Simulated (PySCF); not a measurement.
## Nuclear quadrupole coupling in trans-Mo(C2H4)2(CO)4

Species: trans-Mo(C2H4)2(CO)4, C8H8MoO4 (singlet state).
Geometry (PBE0-D3(BJ)/def2-SVP, Å), atoms numbered from 1 in this order:
```
atom  x, y, z in Å
Mo1   -0.0097    0.0007    0.0040
C2    -0.0233    0.6925    2.2088
C3     0.0023   -0.7134    2.2014
H4     0.8857    1.2492    2.4518
H5    -0.9527    1.2159    2.4503
H6    -0.9069   -1.2724    2.4390
H7     0.9318   -1.2381    2.4390
C8    -0.7113    0.0022   -2.1989
C9     0.6946    0.0280   -2.1966
H10   -1.2343   -0.9265   -2.4435
H11   -1.2699    0.9129   -2.4322
H12    1.2196    0.9585   -2.4300
H13    1.2515   -0.8802   -2.4433
C14    2.0272    0.0342    0.1135
O15    3.1698    0.0511    0.1723
C16   -2.0468   -0.0404    0.1117
O17   -3.1892   -0.0654    0.1690
C18   -0.0451    2.0383   -0.0930
O19   -0.0633    3.1812   -0.1448
C20    0.0299   -2.0354   -0.1195
O21    0.0533   -3.1772   -0.1887
```

Field gradients from the PBE0/pcSseg-1 (def2-TZVP on Mo) density (PySCF, non-relativistic but for the core potentials past Kr), principal values in atomic units, ordered |Vxx| ≤ |Vyy| ≤ |Vzz|:

```json
{"atom": "O15", "Vxx": "0.1073", "Vyy": "0.1541", "Vzz": "-0.2614"}
{"atom": "O17", "Vxx": "0.1074", "Vyy": "0.1541", "Vzz": "-0.2615"}
{"atom": "O19", "Vxx": "0.1071", "Vyy": "0.1539", "Vzz": "-0.2610"}
{"atom": "O21", "Vxx": "0.1087", "Vyy": "0.1534", "Vzz": "-0.2621"}
```

Question: Find the asymmetry η = (Vxx − Vyy)/Vzz and the couplings χ = eQV/h (234.96 MHz × Q in barn × V in au), with Q(17O) = −0.0256 b.

Answer: 
```
atom         environment  nucleus     η  χzz (MHz)  χxx (MHz)  χyy (MHz)
 O15  oxygen bonded to C      17O  0.18      1.572     -0.646     -0.927
 O17  oxygen bonded to C      17O  0.18      1.573     -0.646     -0.927
 O19  oxygen bonded to C      17O  0.18      1.570     -0.644     -0.926
 O21  oxygen bonded to C      17O  0.17      1.577     -0.654     -0.923
```

Question: What is Vzz at O17 in SI units (1 au = 9.71736 × 10²¹ V/m²)?

Answer: -0.2615 au = -2.541 × 10²¹ V/m².

Question: What couplings would deuterons (Q(2H) = 0.00286 b) have in place of the hydrogens, at this geometry?

Answer: 
| atom | bonded to | bond length (Å) | Vzz (au) | η | χzz (kHz) |
| --- | --- | --- | --- | --- | --- |
| H4 | C2 | 1.093 | 0.3066 | 0.06 | 206 |
| H5 | C2 | 1.094 | 0.3060 | 0.06 | 206 |
| H6 | C3 | 1.093 | 0.3062 | 0.06 | 206 |
| H7 | C3 | 1.093 | 0.3062 | 0.06 | 206 |
| H10 | C8 | 1.094 | 0.3061 | 0.06 | 206 |
| H11 | C8 | 1.094 | 0.3061 | 0.06 | 206 |
| H12 | C9 | 1.094 | 0.3060 | 0.06 | 206 |
| H13 | C9 | 1.094 | 0.3060 | 0.06 | 206 |

Isolated species at its PBE0-D3(BJ)/def2-SVP geometry, gas phase. Atoms past krypton carry effective core potentials; spin–orbit coupling is left out. The basis is small and wasn't made for field gradients, so the couplings can be 20 % off.

The PBE0/pcSseg-1 Mo:def2-TZVP NMR shielding run behind this (21 atoms in its input) took 58 s of wall time on 2 threads of Intel Xeon 6975P-C, with a peak memory of 2.4 GiB. The host was shared with other jobs.
